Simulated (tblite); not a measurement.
Calculated harmonic vibrations of the isolated species, GFN2-xTB (tblite), most abundant isotopes, no scaling. Errors from tens to a few hundred cm⁻¹ against measured bands are possible. Modes of hydrogen on boron, phosphorus and silicon can be 10 to 20 % off. One conformer each. Thermal functions are those of the rigid rotor and harmonic oscillator, without mixing of conformers.

Question: Order these by their ideal-gas entropy at 500 K and 1 bar, highest first (J/(mol K)).
A. `[SiH3][C@@H]1C=C(Cl)C1`
B. `O=CO[SiH2]F`
C. `B1CCC[C@H]1C1CCCC1`
D. `ClC/C=C1/C[SiH2]1`
E. `COC1=C(F)CPC1`

Answer: C (536.5), E (468.9), D (448.3), A (433.6), B (389.8).

| SMILES | atoms | mass (u) | symmetry number | modes under 300 cm⁻¹ | ZPE (kJ/mol) | S translation (J/(mol K)) | S rotation | S vibration | S | Cp |
| --- | --- | --- | --- | --- | --- | --- | --- | --- | --- | --- |
| B1CCC[C@H]1C1CCCC1 | 27 | 136.14 | 1 | 6 | 635.9 | 180.9 | 130.9 | 224.8 | 536.5 | 298.0 |
| COC1=C(F)CPC1 | 16 | 134.03 | 1 | 5 | 312.3 | 180.7 | 127.2 | 160.9 | 468.9 | 207.4 |
| ClC/C=C1/C[SiH2]1 | 13 | 118.00 | 1 | 4 | 239.5 | 179.1 | 126.0 | 143.1 | 448.3 | 176.9 |
| [SiH3][C@@H]1C=C(Cl)C1 | 13 | 118.00 | 1 | 4 | 236.6 | 179.1 | 124.2 | 130.2 | 433.6 | 175.5 |
| O=CO[SiH2]F | 8 | 93.99 | 1 | 4 | 110.4 | 176.3 | 115.1 | 98.4 | 389.8 | 120.5 |

Entropies and Cp are for 500 K and 1 bar.

Timing: 4 of the runs behind this (GFN2-xTB harmonic vibrations; inputs of 8 to 27 atoms) took 0.13 to 1.4 s of wall time each, on one thread of various Arm Neoverse and Intel Xeon processors. The hosts were shared, so the times are rough.
